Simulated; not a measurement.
Program: an electronic-structure code. Geometries: PBE0-D4/def2-TZVP. ΔE: electronic, gas phase. CCSD(T)/CBS is the MP2 limit (def2-TZVPP, def2-QZVPP) plus CCSD(T) − MP2 in def2-TZVPP, frozen cores. Functionals use def2-TZVPP. B3LYP here is the variant with VWN-RPA as its local correlation; programs differ in this. For Ge outer-core shells are correlated without core-valence functions, which leaves a few kJ/mol of doubt a bond. Scalar relativity is left out up to krypton. Each species was taken in one conformer, which may not be the lowest.

Consider the redistribution: `C[N]([GeH3])[SiH2]F` + `F[Si]([SiH3])(Cl)Cl` → `F[Si](Cl)(Cl)[GeH3]` + `CN([SiH3])[SiH2]F`.

```
             level  ΔE (kJ/mol)  difference from CCSD(T)/CBS
         r2SCAN-D4        -57.4                         -1.0
           PBE0-D4        -54.9                          1.5
          B3LYP-D4        -57.8                         -1.4
           ωB97X-V        -54.5                          1.9
           ωB97M-V        -60.7                         -4.3
            B2PLYP        -57.1                         -0.7
               PBE        -52.6                          3.8
            r2SCAN        -57.4                         -1.0
              PBE0        -55.0                          1.4
             B3LYP        -57.7                         -1.3
    MP2/def2-TZVPP        -56.5                         -0.1
   CCSD/def2-TZVPP        -54.6                          1.8
CCSD(T)/def2-TZVPP        -53.5                          2.9
SCS-MP2/def2-QZVPP        -56.6                         -0.2
      HF/CBS(def2)        -58.3                         -1.9
    CCSD/CBS(def2)        -57.5                         -1.1
       CCSD(T)/CBS        -56.4                            0
```

Largest T1 diagnostic among the species: 0.012.

CCSD(T)/CBS has its own doubt, a few kJ/mol and more with outer-core shells, so smaller differences from it don't rank the levels.

Wall-clock times of runs on species here (8 to 13 atoms): PBE0-D4/def2-TZVPP single point (4 runs), 1.8 to 11 s each on 2 to 4 threads, plus one NVIDIA H100 GPU for one of the runs; PBE0-D4/def2-TZVP vibrational analysis (3 runs), 62 s to 2.1 min each on 2 to 4 threads, plus one NVIDIA H100 GPU for one of the runs. They ran on Arm Neoverse V2 or Intel Xeon Platinum 8581C (where recorded). Some hosts and some GPUs were shared, and the program was a development build.
